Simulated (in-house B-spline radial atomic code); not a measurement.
Checks on a self-consistent run for Am⁷⁺, [Xe] 4f14 5d10 (5f5/2)1 (5f7/2)3 6s2 (6p1/2)1 (6p3/2)3. Method: Dirac-Hartree-Fock, average of the jj configuration, Fermi nucleus of rms radius 5.9048 fm. Calculated with an all-electron radial atomic-structure program (B-spline basis).

```
orbital  q       ε (Eh)    <1/r>         <r²>  small-component weight
  1s1/2  2  -4630.61788  129.763  0.000239038                 0.13722
  2s1/2  2   -885.58082  33.0576   0.00349976                 0.03257
  2p1/2  2   -854.11060  32.9953   0.00239873                0.032718
  2p3/2  4   -688.77212  23.6418   0.00355691                0.027305
  3s1/2  2   -231.75417  11.9965    0.0226272                0.011251
  3p1/2  2   -217.42295  11.8957    0.0202937                0.011204
  3p3/2  4   -178.63771  9.42784      0.02634               0.0096287
  3d3/2  4   -156.22447  9.31091    0.0197384               0.0094839
  3d5/2  6   -148.56666  8.82822    0.0213412               0.0090931
  4s1/2  2    -64.51308  5.13465     0.104141               0.0041115
  4p1/2  2    -57.93832  5.02341     0.103592               0.0040109
  4p3/2  4    -47.53697  4.20354     0.129334               0.0034474
  4d3/2  4    -37.09008  4.01998     0.127765               0.0032227
  4d5/2  6    -35.18885  3.85128     0.135924               0.0030789
  4f5/2  6    -21.40491  3.58323     0.127442               0.0027139
  4f7/2  8    -20.91776  3.52112     0.131288               0.0026561
  5s1/2  2    -17.78658  2.27835     0.442194               0.0013288
  5p1/2  2    -15.05359   2.1677     0.477598               0.0012345
  5p3/2  4    -12.52343  1.87031     0.591845               0.0010413
  5d3/2  4     -8.35551  1.66378     0.722177              0.00085559
  5d5/2  6     -8.02585  1.59628     0.772637              0.00080462
  5f5/2  1     -3.68152  1.19286      1.35083              0.00047755
  5f7/2  3     -3.65087  1.17042      1.39483              0.00046211
  6s1/2  2     -5.37314  1.01735      1.93307              0.00037098
  6p1/2  1     -4.49636  0.93974      2.23698              0.00032656
  6p3/2  3     -3.92219  0.82442       2.7613              0.00026858
```

Electron-electron repulsion V_ee = 10516.3023 hartree.

Task: What total energy follows from the eigenvalues?

Result: The eigenvalues count the repulsion twice, so E = Σqε - V_ee = -19954.220 - 10516.302 = -30470.522 hartree; the run printed -30470.522.

Task: Does the Dirac virial theorem hold?

Result: For a point nucleus E = -2c²Σq·w, with w the small-component weight. Here Σq·w = 0.81037 and c = 137.0360, so the ratio E/(-2c²Σq·w) is 1.001151; the finite nucleus accounts for the departure from 1.

Task: What diamagnetic shielding (Lamb formula) and susceptibility (Langevin formula) do the radii give?

Result: σ = (α²/3)Σq<1/r> = 830.652/(3·137.036²) = 14744 ppm, and χ = -0.79199×10⁻⁶·Σq<r²> = -28.63×10⁻⁶ cm³/mol with Σq<r²> = 36.153 bohr². Both are non-relativistic formulas without the paramagnetism of open shells; for so heavy an element the full relativistic shielding is larger by tens of per cent and can be twice as large.

The run behind this needed 1.5 s of wall time on one thread (processor not recorded).
